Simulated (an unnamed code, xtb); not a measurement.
One start relaxed at several levels (xtb for GFN2-xTB, else the unnamed code in def2-TZVPD with def2 ECPs; the unnamed code runs restricted): [HfF5]−, start shape: square pyramidal.

```xyz
6

Hf    -0.0195    -0.0414    -0.0436
F      0.6769     1.4348     1.5102
F     -0.2807     1.2733    -1.8552
F     -2.2575     0.0314     0.2107
F     -0.0480    -1.9700     1.1218
F      1.9288    -0.7281    -0.9440
```
Charge -1, spin multiplicity 1.

The start has about C4v symmetry, which a relaxation tends to keep; saddle points are then followed down their imaginary modes, and whether a run stops on one can hang on numerical noise. Bonds are judged by distance (1.2 times the sum of covalent radii, 1.32 for bridging hydrogen, 1.5 where pieces are held stiffly; atoms across a flat four-ring of two O, N, S or halogen bridges, and doubly bridged s-block atoms, are not joined).

```tsv
level	first stationary point	lowering from it (kcal/mol)	final structure	point group	F–Hf bonds (Å)	lowest mode (cm⁻¹)	rough cost (core-s, shared machine)
GFN2-xTB	first-order saddle, 60i cm⁻¹	1.4	same bonds, trigonal bipyramidal	D3h	1.886 to 1.887	80	-
PBE	first-order saddle, 67i cm⁻¹	1.9	same bonds, trigonal bipyramidal	D3h	1.969 to 2.002	91	300
PBE0	?	?	same bonds, trigonal bipyramidal	D3h	?	93	500
```

### Question
Estimate the withheld PBE0 entries.

### Answer

- PBE0, first stationary point: first-order saddle, 69i cm⁻¹
- PBE0, lowering from it (kcal/mol): 2.0
- PBE0, F–Hf bonds (Å): 1.953 to 1.985

Spin–orbit coupling is left out, which matters for heavy atoms.
